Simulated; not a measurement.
Saddle point of C2H6ClSi, doublet (C₂H₅ClSi (C=C[SiH2]Cl) + H → C₂H₆ClSi ([CH2][CH2][SiH2][Cl]); bonds formed: H1–C4), PBE0-D4/def2-TZVP structure:

H1  (-1.020, -1.354, 1.218)
Si2  (1.233, -0.470, 0.002)
Cl3  (0.930, -1.482, -1.762)
C4  (-0.289, 0.510, 0.421)
C5  (-1.217, 0.872, -0.471)
H6  (1.565, -1.451, 1.061)
H7  (2.394, 0.432, -0.203)
H8  (-0.357, 0.913, 1.432)
H9  (-1.190, 0.514, -1.495)
H10  (-2.049, 1.516, -0.203)
(Å)

Energies are electronic, without zero-point energy. Barriers and step energies count from the start structure reached by relaxing down the imaginary mode; all methods use the PBE0-D4 structures, on which another method's saddle can fall below an end. Computed with an electronic-structure code (basis: def2-TZVPP, with def2-QZVPP for the basis limit); correlated methods freeze the cores; orbitals are unrestricted. B3LYP uses VWN-RPA correlation. Extrapolation: Hartree–Fock as exp(−7.88 √X), correlation as X^−2.97.

```tsv
method	barrier (eV)	step energy (eV)
SPW92	-0.103	-1.927
PBE-D4	0.043	-1.765
BLYP-D4	0.002	-1.701
r2SCAN-D4	-0.029	-1.961
B97M-V	0.119	-1.847
PBE0-D4	0.070	-1.883
B3LYP-D4	0.033	-1.813
r2SCAN0-D4	-0.021	-2.043
BHLYP-D4	0.067	-1.919
CAM-B3LYP-D4	?	-1.860
wB97X-V	0.133	-1.850
wB97M-V	0.129	-1.805
B2PLYP	0.108	-1.765
PBE-QIDH	?	-1.872
RPA on PBE	0.146	-1.710
HF	?	-1.704
MP2	0.386	-1.607
CCSD	0.132	-1.819
CCSD(T)	0.126	-1.744
```

(1) Fill in the withheld barriers. (To be estimated.)

No T1 diagnostic of these runs exceeds 0.028. ⟨S²⟩ of the unrestricted Hartree–Fock references: 0.75 to 0.92 (a pure state has 0.75). The unrestricted reference is spin-contaminated, which hurts MP2 most.

## Answers

(1) The calculation gives: CAM-B3LYP-D4 0.057; PBE-QIDH 0.139; HF 0.198 eV. Each is the energy of the saddle less that of the start structure, by the same method.

For comparison, the barrier by CCSD(T) at an estimated basis limit (MP2 extrapolated from triple and quadruple zeta, plus CCSD(T) − MP2 in triple zeta) is 0.121 eV.

Labels in which every atom is bracketed show which atoms are joined, not bond orders.

For scale, one of the runs: CCSD(T)/def2-TZVPP, 230 basis functions, launched by `dft run in.yaml --threads 8 --pin off --events-out ev --progress --plain --max-ram 19148MiB`. Time: 3.6 min of wall clock on 8 CPU threads of an Intel Xeon; the host was shared. Peak host memory: 10 GiB.
